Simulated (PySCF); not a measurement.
Task: Write Cartesian coordinates for `O=COC1=CCCC1` as optimised with GFN2-xTB.

Result: 
```xyz
16
C6H8O2 angstrom
O      2.742   -1.648    0.165
C      2.562   -1.085   -0.873
O      1.529   -0.341   -1.235
C      0.452   -0.112   -0.398
C      0.210   -0.526    0.839
C     -1.124   -0.035    1.312
C     -1.532    1.015    0.262
C     -0.663    0.722   -0.969
H      3.270   -1.106   -1.721
H      0.841   -1.148    1.445
H     -1.069    0.385    2.317
H     -1.833   -0.868    1.343
H     -2.595    0.971    0.032
H     -1.310    2.013    0.640
H     -0.286    1.626   -1.447
H     -1.204    0.147   -1.724
```

Orientation and origin are arbitrary. Atoms count from 1 in this order. The 5-membered ring C4–C5–C6–C7–C8 has internal angles of 102.8° to 113.1° (sum 536°, against 540° for a flat polygon); it is puckered, 0.09 Å rms from its mean plane, widest ring torsion 19°. The C–C distances run from 1.326 Å (C4=C5, drawn double) to 1.540 Å (C6–C7, drawn single), a spread of 0.214 Å. Of the pairs four or more bonds apart, O1···H10 is among the closest relative to their van der Waals radii: 2.35 Å, 86 % of the sum of Bondi's values. The C–O distances run from 1.195 Å (O1=C2, drawn double) to 1.383 Å (O3–C4, drawn single), a spread of 0.188 Å.

Bonds between heavy atoms (Å): O1=C2 1.195, C2–O3 1.323, O3–C4 1.383, C4=C5 1.326, C5–C6 1.499, C6–C7 1.540, C7–C8 1.535, C4–C8 1.505.

Computed geometry: GFN2-xTB, gas phase.

Point group: C1 (no symmetry element, even within 0.4 Å). No frequency check. The numbers are those of one conformer (O1–C2–O3–C4 0°, C2–O3–C4–C5 0°, C4–C5–C6–C7 -12°, C5–C6–C7–C8 19°, C6–C7–C8–C4 -18°, O3–C4–C8–C7 -169°).

Time and hardware: the PBE0/pcSseg-1 NMR shielding run behind this (16 atoms in its input) took 28 s of wall time on one thread of Arm Neoverse V2, with a peak memory of 0.79 GiB. The host was shared with other jobs, which can slow a run.
